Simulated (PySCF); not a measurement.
These 2 structures share the formula C7H6BFO2. Theory: PySCF 2.14.0, PBE0-D3(BJ)/def2-SVP geometry optimisation, gas phase. One conformer each; no zero-point energy, no entropy. No frequencies were run at this level. Point groups hold within 0.08 Å.

Problem. Rank from lowest to highest electronic energy at this level (kcal/mol).
A. `[OH:1][B:2]1[O:3][CH2:4][c:5]2[cH:6][cH:7][cH:8][c:9]([F:10])[c:11]21` with H–O1–B2–O3 180°
B. `CC1=C2OB(F)OC2=CC=C1`

Solution. B (0.0), A (32.0).

As drawn, the lower has a B–F bond, which the higher lacks; the higher has an O–H bond, which the lower lacks.

```csv
SMILES,E (Eh),E rel (kcal/mol),dipole (D),point group,"A, B, C (MHz)"
Cc1cccc2c1OB(F)O2,-544.67782,0.0,2.20,–,"2090, 943.2, 652.6"
OB1OCc2cccc(F)c21,-544.62684,32.0,3.00,Cs,"1650, 1149, 680.4"
```

Of two timed runs behind this (PBE0-D3(BJ)/def2-SVP geometry optimisation), the shorter took 1.9 min of wall time and the longer 2.7 min, on 1 to 2 threads of Intel Xeon Platinum 8488C (where recorded). Some shared hosts.
